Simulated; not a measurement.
What each rung costs, and what it gives

Saddle point of C₂H₉NSi, singlet (C₂H₆Si (C[Si]C) + NH₃ → C₂H₉NSi (C[SiH](C)N); bonds formed: Si1–H4; dative contacts that become bonds: Si1–N5; bonds broken: H4–N5), PBE0-D4/def2-TZVP structure:

Si1  (-0.637, 0.244, 0.315)
C2  (0.847, 1.205, 0.971)
C3  (-0.216, -1.584, 0.481)
H4  (-1.728, 0.513, -0.880)
N5  (-0.594, 0.391, -1.584)
H6  (1.766, 0.845, 0.495)
H7  (0.752, 2.277, 0.785)
H8  (0.944, 1.067, 2.052)
H9  (0.773, -1.798, 0.058)
H10  (-0.956, -2.211, -0.022)
H11  (-0.201, -1.882, 1.533)
H12  (-0.316, -0.366, -2.201)
H13  (-0.434, 1.298, -2.001)
(Å)

Barriers are electronic and count from the start structure reached by relaxing down the imaginary mode.

Program: an electronic-structure code. Basis: as named in each row. Cores are frozen in the correlated methods. B3LYP uses VWN-RPA correlation. Extrapolation: Hartree–Fock as exp(−7.88 √X), correlation as X^−2.97.

Times are rough, for one single point on 4 threads of a shared host (Arm Neoverse V1).

The estimate by CCSD(T) at an estimated basis limit (MP2 extrapolated from triple and quadruple zeta, plus CCSD(T) − MP2 in triple zeta) is 1.401 eV.

| method | basis | time (s) | barrier (eV) | method less estimate |
| --- | --- | --- | --- | --- |
| HF | STO-3G | under 1 | 2.717 | 1.316 |
| PBE-D4 | STO-3G | under 1 | 1.195 | -0.206 |
| SPW92 | def2-SVP | under 1 | 1.047 | -0.354 |
| B3LYP-D4 | 6-31G | 1 | 1.643 | 0.242 |
| PBE0-D4 | def2-SVP | 1 | 1.367 | -0.034 |
| PBE-D4 | def2-SVP | 1 | 1.182 | -0.219 |
| SPW92 | def2-TZVPP | 2 | 0.990 | -0.411 |
| PBE-D4 | def2-TZVPP | 2 | 1.125 | -0.276 |
| BLYP-D4 | def2-TZVPP | 2 | 1.223 | -0.178 |
| BHLYP-D4 | def2-TZVPP | 3 | 1.542 | 0.141 |
| B3LYP-D4 | def2-TZVPP | 3 | 1.338 | -0.062 |
| CAM-B3LYP-D4 | def2-TZVPP | 4 | 1.381 | -0.020 |
| PBE0-D4 | def2-TZVPP | 4 | 1.292 | -0.109 |
| r2SCAN-D4 | def2-TZVPP | 4 | 1.162 | -0.238 |
| r2SCAN0-D4 | def2-TZVPP | 4 | 1.312 | -0.089 |
| wB97M-V | def2-SVP | 4 | 1.489 | 0.089 |
| CCSD(T) | def2-SVP | 6 | 1.613 | 0.212 |
| B2PLYP | def2-TZVPP | 6 | 1.350 | -0.051 |
| RPA on PBE | def2-TZVPP | 6 | 1.426 | 0.025 |
| PBE-QIDH | def2-TZVPP | 6 | 1.392 | -0.009 |
| wB97X-V | def2-TZVPP | 8 | 1.403 | 0.002 |
| wB97M-V | def2-TZVPP | 8 | 1.432 | 0.031 |
| B97M-V | def2-TZVPP | 9 | 1.292 | -0.108 |
| MP2 | def2-QZVPP | 34 | 1.339 | -0.062 |
| CCSD(T) | def2-TZVPP | 120 | 1.448 | 0.048 |

All methods are single points on the PBE0-D4 structures.

No T1 diagnostic of these runs exceeds 0.012. The restricted Hartree–Fock reference is unstable towards an unrestricted one at one or more of these structures.

Losses and insertions of silylenes and their heavier kin drive the gas-phase chemistry of silicon and germanium vapour deposition.
